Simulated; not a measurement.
Consider the hydrogenolysis of a B–F bond: `CB(F)I` + H₂ → `CBI` + H–F.

Program: an electronic-structure code. Geometries: PBE0-D4/def2-TZVP. ΔE: electronic, gas phase. CCSD(T)/CBS adds triple-zeta CCSD(T) − MP2 to the extrapolated MP2 energy (def2 sets, frozen cores). This one scheme is used for every species. Functionals use def2-TZVPP. Elements past krypton have def2 core potentials. For I outer-core shells are correlated without core-valence functions, which leaves a few kJ/mol of doubt a bond.

```json
{"species": "`CB(F)I`", "LDA (SPW92) energy (Eh)": "-460.76731"}
{"species": "H₂", "LDA (SPW92) energy (Eh)": "-1.13685"}
{"species": "`CBI`", "LDA (SPW92) energy (Eh)": "-362.01548"}
{"species": "H–F", "LDA (SPW92) energy (Eh)": "-99.83933"}
```

(1) Work out ΔE.

Largest T1 diagnostic among the species: 0.011.

Results:

(1) ΔE = (-362.01548) + (-99.83933) − (-460.76731) − (-1.13685) = 0.04935 Eh = +1.34 eV. CCSD(T)/CBS gives +1.20 eV.

At CCSD(T), def2-SVP lies +0.20 eV from the extrapolated value and def2-TZVPP +0.03 eV. Leaving LDA and LC-ωPBE aside and taking each functional with its dispersion term where it has one, the values, not all of them listed here, spread over 0.14 eV, from PBE-QIDH to r2SCAN-D4. LDA lies +0.08 eV from PBE without D4.

Wall-clock times of runs on species here (2 to 7 atoms): PBE0-D4/def2-TZVPP single point (4 runs), 0.05 to 2.8 s each; PBE0-D4/def2-TZVP vibrational analysis (4 runs), 0.15 s to 2.4 min each. They ran on 2 threads (processor not recorded). The program was a development build.
